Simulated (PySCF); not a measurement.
Geometry (Å), atoms numbered from 1 in this order:
```xyz
23

C    -2.7910   -1.2463    0.4365
C    -2.8144    0.2285    0.0636
C    -1.7484    0.6028   -0.9690
Al    0.1283    0.3544   -0.4254
C     0.9753   -0.0315    1.3154
C     2.4415    0.3245    1.0044
C     2.8157   -0.0756   -0.4329
C     1.8091    0.4972   -1.4492
H    -3.5739   -1.4994    1.1678
H    -2.9458   -1.8836   -0.4499
H    -1.8223   -1.5312    0.8838
H    -3.8211    0.4874   -0.3117
H    -2.6774    0.8322    0.9783
H    -1.8521    1.6654   -1.2639
H    -1.9158    0.0426   -1.9093
H     0.8874   -1.1141    1.5345
H     0.5893    0.4866    2.2077
H     2.5792    1.4175    1.1063
H     3.1462   -0.1335    1.7208
H     2.8073   -1.1800   -0.4972
H     3.8545    0.2288   -0.6520
H     1.8638   -0.0015   -2.4299
H     2.0315    1.5652   -1.6426
```

Geometry: PBE0-D3(BJ)/def2-SVP; GIAO shifts from PySCF 2.14.0 with density-fitted response routines, gas phase, non-relativistic, averaged over equivalent atoms.

At B3LYP/pcSseg-1 (218 basis functions, 37 s wall time on 1 thread of an Arm Neoverse V1, shared host):
```json
{"atoms": "C6/C7", "δ (ppm)": "31.9"}
{"atoms": "C2", "δ (ppm)": "23.0"}
{"atoms": "C1", "δ (ppm)": "21.5"}
{"atoms": "C3", "δ (ppm)": "18.5"}
{"atoms": "C5/C8", "δ (ppm)": "11.3"}
{"atoms": "Al4", "δ (ppm)": "270.4"}
{"atoms": "H12/H13", "δ (ppm)": "1.66"}
{"atoms": "H18/H19/H20/H21", "δ (ppm)": "1.60"}
{"atoms": "H9/H10/H11", "δ (ppm)": "1.01"}
{"atoms": "H14/H15", "δ (ppm)": "0.56"}
{"atoms": "H16/H17/H22/H23", "δ (ppm)": "0.13"}
```

References, each an isolated molecule treated in the same way: TMS for ¹³C (σ = 179.24 ppm) and ¹H (σ = 31.38 ppm); AlH4- for ²⁷Al (σ = 484.83 ppm).

What do these become at PBE0/pcSseg-1?

Answers


```json
{"atoms": "C6/C7", "δ at PBE0/pcSseg-1": "30.3", "change": "-1.6"}
{"atoms": "C2", "δ at PBE0/pcSseg-1": "21.3", "change": "-1.7"}
{"atoms": "C1", "δ at PBE0/pcSseg-1": "20.9", "change": "-0.6"}
{"atoms": "C3", "δ at PBE0/pcSseg-1": "17.3", "change": "-1.2"}
{"atoms": "C5/C8", "δ at PBE0/pcSseg-1": "10.6", "change": "-0.7"}
{"atoms": "Al4", "δ at PBE0/pcSseg-1": "263.0", "change": "-7.4"}
{"atoms": "H12/H13", "δ at PBE0/pcSseg-1": "1.63", "change": "-0.03"}
{"atoms": "H18/H19/H20/H21", "δ at PBE0/pcSseg-1": "1.59", "change": "-0.01"}
{"atoms": "H9/H10/H11", "δ at PBE0/pcSseg-1": "0.98", "change": "-0.03"}
{"atoms": "H14/H15", "δ at PBE0/pcSseg-1": "0.56", "change": "+0.00"}
{"atoms": "H16/H17/H22/H23", "δ at PBE0/pcSseg-1": "0.14", "change": "+0.01"}
```

References, each an isolated molecule treated in the same way: TMS for ¹³C (σ = 184.41 ppm), ¹H (σ = 31.27 ppm); AlH4- for ²⁷Al (σ = 489.28 ppm).

The largest change is at Al4 (aluminium bonded to 3 C, in a 5-membered ring). Cost: 218 basis functions, 39 s wall time on 1 thread of an Arm Neoverse V1, shared host. The order of the carbon signals is the same at both levels.
